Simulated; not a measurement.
Species: the protactinium ion Pa3+. Configuration: [Hg] 5f2 6p5.75 6f0.25 (fractional occupations, a model configuration). Method: scalar-relativistic Kohn-Sham, exchange-only B88, spin-unpolarised, spherical densities, point nucleus; computed with a radial shooting solver on a logarithmic mesh with Libxc functionals.

Local quantities along the radius. ELF = 1/(1 + alpha^2) is the electron localisation function; alpha = (tau - tau_W)/tau_unif compares the Pauli kinetic energy density with that of the uniform gas; s = |grad rho|/(2 (3 pi^2)^(1/3) rho^(4/3)) is the reduced gradient; -r V(r) is the screened charge that the Kohn-Sham potential presents (atomic units). tau is taken from the large components.

| r (bohr) | ELF | alpha | s | -r V(r) |
|---|---|---|---|---|
| 0.0007651 | 1.000 | 0.01883 | 1.087 | 90.57 |
| 0.001062 | 1.000 | 0.02146 | 0.9152 | 90.38 |
| 0.001474 | 0.999 | 0.02546 | 0.7931 | 90.10 |
| 0.002047 | 0.999 | 0.03189 | 0.7112 | 89.73 |
| 0.002841 | 0.998 | 0.04289 | 0.6632 | 89.22 |
| 0.003944 | 0.996 | 0.06336 | 0.6458 | 88.52 |
| 0.005475 | 0.989 | 0.1056 | 0.6579 | 87.58 |
| 0.007601 | 0.960 | 0.2040 | 0.6967 | 86.33 |
| 0.01055 | 0.829 | 0.4538 | 0.7417 | 84.69 |
| 0.01465 | 0.498 | 1.005 | 0.7043 | 82.56 |
| 0.02033 | 0.336 | 1.407 | 0.4695 | 79.81 |
| 0.02823 | 0.534 | 0.9334 | 0.2847 | 76.39 |
| 0.03918 | 0.739 | 0.5941 | 0.3430 | 72.13 |
| 0.05439 | 0.616 | 0.7902 | 0.4680 | 66.94 |
| 0.07551 | 0.350 | 1.362 | 0.3464 | 60.78 |
| 0.1048 | 0.596 | 0.8227 | 0.2121 | 53.84 |
| 0.1455 | 0.662 | 0.7150 | 0.4061 | 46.16 |
| 0.202 | 0.303 | 1.516 | 0.3344 | 38.04 |
| 0.2804 | 0.640 | 0.7502 | 0.1868 | 30.04 |
| 0.3893 | 0.633 | 0.7613 | 0.4687 | 22.68 |
| 0.5404 | 0.314 | 1.477 | 0.4413 | 16.63 |
| 0.7501 | 0.643 | 0.7452 | 0.3777 | 11.90 |
| 1.041 | 0.445 | 1.116 | 0.5963 | 8.253 |
| 1.446 | 0.460 | 1.083 | 0.5386 | 5.882 |
| 2.007 | 0.642 | 0.7462 | 0.8829 | 4.522 |
| 2.786 | 0.235 | 1.802 | 2.007 | 3.786 |
| 3.867 | 0.002 | 21.36 | 3.467 | 3.455 |
| 5.368 | 0.001 | 26.69 | 1.913 | 3.346 |
| 7.452 | 0.001 | 36.73 | 4.536 | 3.278 |
| 10.34 | 0.000 | 137.7 | 15.32 | 3.205 |

On this mesh the ELF has minima near r = 0.020, 0.076, 0.20, 0.54, 1.2 bohr, which separate the shells, and maxima near 0.039 (0.74), 0.12 (0.70), 0.33 (0.72), 0.75 (0.64), 2.0 (0.64).

The run behind this needed 0.2 s of wall time on one thread of Arm Neoverse V2. The host was shared with other jobs.
